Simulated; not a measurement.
All-electron atom: U III in [Rn] 5f2 7s2 (not the ground configuration). Method: Dirac Kohn-Sham, BLYP, spin-unpolarised, spherical densities, finite nucleus; open shells are shared between the two j in proportion to 2j + 1; Fermi nuclear charge, rms radius 5.6995 fm; computed with a radial shooting solver on a logarithmic mesh with Libxc functionals.

Radial electron density D(r) = 4 pi r^2 rho(r):

| r (bohr) | D(r) (e/bohr) |
|---|---|
| 0.0006427 | 12.61 |
| 0.0007482 | 15.55 |
| 0.0008781 | 19.31 |
| 0.001022 | 23.61 |
| 0.0012 | 29.02 |
| 0.001397 | 35.10 |
| 0.001639 | 42.60 |
| 0.001908 | 50.82 |
| 0.002239 | 60.65 |
| 0.002627 | 71.60 |
| 0.003059 | 82.88 |
| 0.003589 | 95.32 |
| 0.004179 | 107.2 |
| 0.004904 | 119.1 |
| 0.005709 | 129.0 |
| 0.006699 | 137.0 |
| 0.007799 | 141.6 |
| 0.009152 | 142.7 |
| 0.01074 | 140.0 |
| 0.0125 | 135.1 |
| 0.01467 | 129.1 |
| 0.01708 | 125.4 |
| 0.02004 | 126.4 |
| 0.02334 | 133.6 |
| 0.02738 | 147.2 |
| 0.03188 | 162.5 |
| 0.03741 | 174.9 |
| 0.0439 | 177.8 |
| 0.05111 | 169.8 |
| 0.05998 | 155.1 |
| 0.06982 | 144.7 |
| 0.08194 | 146.5 |
| 0.09539 | 159.4 |
| 0.1119 | 172.0 |
| 0.1303 | 168.1 |
| 0.1529 | 144.3 |
| 0.1795 | 116.5 |
| 0.2089 | 106.0 |
| 0.2452 | 114.8 |
| 0.2854 | 124.3 |
| 0.3349 | 115.5 |
| 0.3899 | 89.48 |
| 0.4576 | 60.91 |
| 0.5327 | 45.47 |
| 0.6251 | 39.93 |
| 0.7336 | 35.81 |
| 0.854 | 28.91 |
| 1.002 | 20.84 |
| 1.167 | 15.24 |
| 1.369 | 11.56 |
| 1.594 | 8.813 |
| 1.871 | 6.021 |
| 2.178 | 3.799 |
| 2.555 | 2.278 |
| 2.999 | 1.449 |
| 3.491 | 0.9578 |
| 4.097 | 0.5498 |
| 4.769 | 0.2613 |
| 5.597 | 0.08849 |
| 6.516 | 0.02251 |
| 7.646 | 0.003547 |
| 8.901 | 0.0003974 |

D(r) has 4 maxima, at r = 0.00886, 0.0422, 0.117, 0.292 bohr, and minima at 0.0181, 0.0744, 0.209 bohr, inside which lie 2.07, 10.93, 30.19 electrons.

Timing: the run behind this took 0.23 s of wall time on one thread (processor not recorded).
